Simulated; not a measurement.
A set of 12 reactions (atomization), with CCSD(T)/CBS values in kJ/mol:

```csv
reaction,ΔE
`CC1=CO1` → 3 C• + 4 H• + O•,3171.9
`N#C[Si](C#N)(C#N)C#N` → 4 C• + 4 N• + Si•,4736.5
`FC[CH](F)[GeH3]` → 2 C• + 2 F• + Ge• + 6 H•,3781.9
`F[CH2][GeH2][Br]` → Br• + C• + F• + Ge• + 4 H•,2515.7
`C#CC(F)(F)F` → 3 C• + 3 F• + H•,3080.3
`Ic1ccco1` → 4 C• + 3 H• + I• + O•,3959.8
`C1[SiH2][AsH]1` → As• + C• + 5 H• + Si•,2487.1
`F/C(Cl)=C\[SiH3]` → 2 C• + Cl• + F• + 4 H• + Si•,3191.0
`N=[C]([AlH2])[SiH3]` → Al• + C• + 6 H• + N• + Si•,3117.9
`CCCCOS(=O)OCCCC` → 8 C• + 18 H• + 3 O• + S•,11843.9
`COc1ccccc1OC` → 8 C• + 10 H• + 2 O•,8934.1
`[AlH2][SiH2]CS[SiH3]` → Al• + C• + 9 H• + S• + 2 Si•,4265.3
```

Computed with an electronic-structure code on PBE0-D4/def2-TZVP structures; ΔE is electronic, products minus reactants. CCSD(T)/CBS adds triple-zeta CCSD(T) − MP2 to the extrapolated MP2 energy (def2 sets, frozen cores). This one scheme is used for every species, atoms too. DFT in def2-TZVPP. B3LYP here is the variant with VWN-RPA as its local correlation; programs differ in this. Open shells (•) are unrestricted, without spin–orbit coupling. Spin–orbit coupling would lower the free atoms: a little for Al, C, Cl, F, O, S, Si; clearly for Br, Ge; strongly for I. def2 core potentials past Kr. Bonds to As, Br, Ge, I are less sure, by a few kJ/mol each and by 10 to 20 or more in all where they break to atoms, as the def2 sets lack core-valence functions. Scalar relativity is left out up to krypton. One conformer a species, not always the lowest. Close contacts that the SMILES don't draw, and that count in the energies: S···Al 2.52 Å in `[AlH2][SiH2]CS[SiH3]`.

Question: Give the mean, mean absolute and largest difference (level minus CCSD(T)/CBS, kJ/mol) for: PBE-D4, PBE0-D4, B3LYP-D4, ωB97X-V, B2PLYP, PBE, r2SCAN, PBE0, B3LYP, HF/def2-TZVPP, CCSD/def2-TZVPP, CCSD(T)/def2-TZVPP, MP2/def2-QZVPP, HF/CBS(def2). (An estimate is asked.)

Answer: the program gave:
| level | mean | mean absolute | largest |
| --- | --- | --- | --- |
| PBE-D4 | 140.7 | 143.8 | 351.9 |
| PBE0-D4 | 27.6 | 44.1 | 146.8 |
| B3LYP-D4 | -0.9 | 17.5 | 37.7 |
| ωB97X-V | 16.8 | 16.8 | 31.5 |
| B2PLYP | -44.9 | 48.1 | -137.9 |
| PBE | 112.7 | 122.9 | 299.5 |
| r2SCAN | 14.1 | 23.5 | 76.1 |
| PBE0 | 3.9 | 36.5 | 102.2 |
| B3LYP | -45.6 | 45.6 | -128.6 |
| HF/def2-TZVPP | -1346.0 | 1346.0 | -3297.5 |
| CCSD/def2-TZVPP | -211.3 | 211.3 | -481.0 |
| CCSD(T)/def2-TZVPP | -123.0 | 123.0 | -296.5 |
| MP2/def2-QZVPP | 55.0 | 73.6 | 205.3 |
| HF/CBS(def2) | -1339.3 | 1339.3 | -3279.3 |

The largest T1 diagnostic in the set is 0.029, for `CC1=CO1` (customary mark 0.02).

CCSD(T)/CBS is a level of theory with its own doubt, and the functionals carry their triple-zeta basis error, so these figures describe this set and don't rank the functionals.

Wall times of runs on species here (7 to 30 atoms): PBE-D4/def2-TZVPP single point (12 runs), 1.1 to 7 s each on 2 to 11 threads, plus one NVIDIA H100 GPU for 3 of the runs; B3LYP-D4/def2-TZVPP single point (12 runs), 1.7 to 11 s each on 2 to 11 threads, plus one NVIDIA H100 GPU for 3 of the runs; PBE0-D4/def2-TZVP relaxation (12 runs), 10 to 64 s each on 2 to 11 threads, plus one NVIDIA H100 GPU for 4 of the runs; PBE0-D4/def2-TZVP vibrational analysis (7 runs), 51 s to 3.5 min each on 2 to 4 threads, plus one NVIDIA H100 GPU for 2 of the runs. They ran on various AMD EPYC and Arm Neoverse processors (where recorded). Some hosts and some GPUs were shared with other jobs. The program was a development build.
